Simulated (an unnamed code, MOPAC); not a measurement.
Species: C₃H₂O, charge 0, multiplicity 1. SMILES: C(=C=O)=C
Coordinates optimised at B3LYP-D3(BJ)/def2-TZVP (unnamed code):
```xyz
6

C     -1.8242    -0.0073    -0.0665
C     -0.5456     0.3188    -0.0300
C      0.6946    -0.0373     0.0266
O      1.8528    -0.1694     0.0731
H     -2.6022     0.7497    -0.1187
H     -2.1688    -1.0398    -0.0467
```
Charge 0, spin multiplicity 1.

Wanted: size of the dipole moment, in D. Set-up: 6-31G* and kin with 6d, 5d where marked; dispersion terms only where a functional's name holds one; non-relativistic; no spin-orbit coupling; 6-311+G** with 5d; LANL2DZ all-electron up to Ne. First-principles rows: single points at B3LYP-D3(BJ) geometries (unnamed code). Semi-empirical rows: dipoles at the shared geometry.

| level | program | size of the dipole moment (D) |
|---|---|---|
| AM1 | MOPAC | 2.14 |
| PM3 | MOPAC | 2.09 |
| PM6 | MOPAC | 2.45 |
| SVWN5/6-31G* | unnamed code | 2.31 |
| PBE/STO-3G | unnamed code | 1.12 |
| B3LYP/LANL2DZ | unnamed code | 2.85 |
| B3LYP/6-31G** | unnamed code | 2.40 |
| B3LYP/cc-pVDZ | unnamed code | 2.25 |
| B3LYP/6-311+G** | unnamed code | 2.64 |

No value to compare with is used here. The 9 habitual levels span 1.12 (PBE/STO-3G) to 2.85 D (B3LYP/LANL2DZ).

The levels are drawn from those run, B3LYP/6-31G* more often than the rest, none by its result; left out are runs that failed, that the program found above a lower state of the same kind, or whose <S^2> lies over 0.5 above the pure value.
